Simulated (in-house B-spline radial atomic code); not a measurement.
Inner levels of radium as electrons are removed. A shift is the extra binding of the orbital against the neutral atom ([Rn] 7s2). The density at the nucleus is averaged over the nuclear charge. Computed with an all-electron radial atomic-structure program (B-spline basis): Dirac-Hartree-Fock, average of the configuration, finite nuclei.

```tsv
ion	configuration	shift of 4p1/2 (eV)	shift of 4d3/2 (eV)	shift of 3d5/2 (eV)	radius of 4p1/2 (bohr)	radius of 4d3/2 (bohr)	radius of 3d5/2 (bohr)	Σ<r²> (bohr²)	change of density at nucleus (bohr⁻³)
Ra34+	[Kr] 4d10 4f8	1091.57	1074.53	1175.69	0.33205	0.35494	0.14763	4.1788	-6255.57
Ra35+	[Kr] 4d10 4f7	1155.28	1135.89	1250.24	0.3306	0.35259	0.14752	3.9898	-5851.56
Ra36+	[Kr] 4d10 4f6	1219.87	1198.14	1326.19	0.32914	0.35025	0.14741	3.8081	-5431.07
Ra37+	[Kr] 4d10 4f5	1285.35	1261.27	1403.52	0.32767	0.34793	0.1473	3.6333	-4993.94
Ra38+	[Kr] 4d10 4f4	1351.68	1325.28	1482.22	0.32619	0.34562	0.14717	3.465	-4540.34
Ra39+	[Kr] 4d10 4f3	1418.88	1390.17	1562.29	0.32471	0.34333	0.14704	3.3028	-4070.3
Ra40+	[Kr] 4d10 4f2	1486.91	1455.91	1643.72	0.32321	0.34105	0.14691	3.1465	-3583.59
Ra41+	[Kr] 4d10 4f1	1555.79	1522.52	1726.48	0.32171	0.33879	0.14676	2.9957	-3080.43
Ra42+	[Kr] 4d10	?	?	?	?	?	?	?	?
Ra43+	[Kr] 4d9	1691.32	1656.86	1892.72	0.31889	0.33434	0.14663	2.6925	-1854.21
Ra44+	[Kr] 4d8	?	?	?	?	?	?	?	?
Ra45+	[Kr] 4d7	1824.68	1792.48	2059.76	0.31628	0.33036	0.14628	2.3881	-396.57
Ra46+	[Kr] 4d6	1892.21	1861.24	2144.64	0.31498	0.3284	0.14609	2.241	354.74
Ra47+	[Kr] 4d5	1960.32	1930.62	2230.43	0.31368	0.32647	0.1459	2.0973	1120.76
Ra48+	[Kr] 4d4	?	?	?	?	?	?	?	?
Ra49+	[Kr] 4d3	2098.24	2071.27	2404.71	0.31111	0.32268	0.14551	1.8194	2697.42
```

Question: Fill in the row of Ra42+.

Answer: shift of 4p1/2 (eV): 1625.5; shift of 4d3/2 (eV): 1589.98; shift of 3d5/2 (eV): 1810.59; radius of 4p1/2 (bohr): 0.32021; radius of 4d3/2 (bohr): 0.33655; radius of 3d5/2 (bohr): 0.14661; Σ<r²> (bohr²): 2.8501; change of density at nucleus (bohr⁻³): -2560.81.

Question: Fill in the row of Ra44+.

Answer: shift of 4p1/2 (eV): 1757.71; shift of 4d3/2 (eV): 1724.36; shift of 3d5/2 (eV): 1975.79; radius of 4p1/2 (bohr): 0.31758; radius of 4d3/2 (bohr): 0.33234; radius of 3d5/2 (bohr): 0.14646; Σ<r²> (bohr²): 2.5385; change of density at nucleus (bohr⁻³): -1132.74.

Question: Fill in the row of Ra48+.

Answer: shift of 4p1/2 (eV): 2028.99; shift of 4d3/2 (eV): 2000.63; shift of 3d5/2 (eV): 2317.12; radius of 4p1/2 (bohr): 0.3124; radius of 4d3/2 (bohr): 0.32456; radius of 3d5/2 (bohr): 0.14571; Σ<r²> (bohr²): 1.9568; change of density at nucleus (bohr⁻³): 1901.5.

Time and hardware: 17 timed runs behind this took 0.46 to 3.2 s of wall time each (median 0.77 s), on one thread (processor not recorded).
